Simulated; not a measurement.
The numbers below are computed, except where a source is named.
Al IV, configuration [Ne] (the NIST ground configuration).

Level of theory: scalar-relativistic Kohn-Sham, PBE, spin-unpolarised, spherical densities, point nucleus (a radial shooting solver on a logarithmic mesh with Libxc functionals).

Energy parts (Ry):
total: -481.44243
kinetic: 482.41603
electron-nucleus: -1125.88631
Hartree: 197.46279
exchange-correlation: -35.43495

Orbitals (lengths in bohr, moments of r in powers of bohr; <r^-3> diverges for s and p1/2; r(90%) holds 90 % of the orbital's charge):
| orbital | occ. | eigenvalue (Ry) | <r^2> | <r^-3> | r(90%) |
|---|---|---|---|---|---|
| 1s | 2 | -113.6849 | 0.01946 | - | 0.215 |
| 2s | 2 | -10.48407 | 0.4646 | - | 0.984 |
| 2p | 6 | -7.65393 | 0.4516 | 36.20 | 1.01 |

The highest occupied level is 2p at -104.14 eV. Summed over all electrons, <r^2> = 3.678 bohr^2, which gives a Langevin (diamagnetic) susceptibility term of -2.91 x 10^-6 cm^3/mol. The density falls to 0.001 e/bohr^3 at r = 1.98 bohr.

Cost: the run behind this took 0.04 s of wall time on one thread of Arm Neoverse V2. The host was shared with other jobs, which can slow a run.
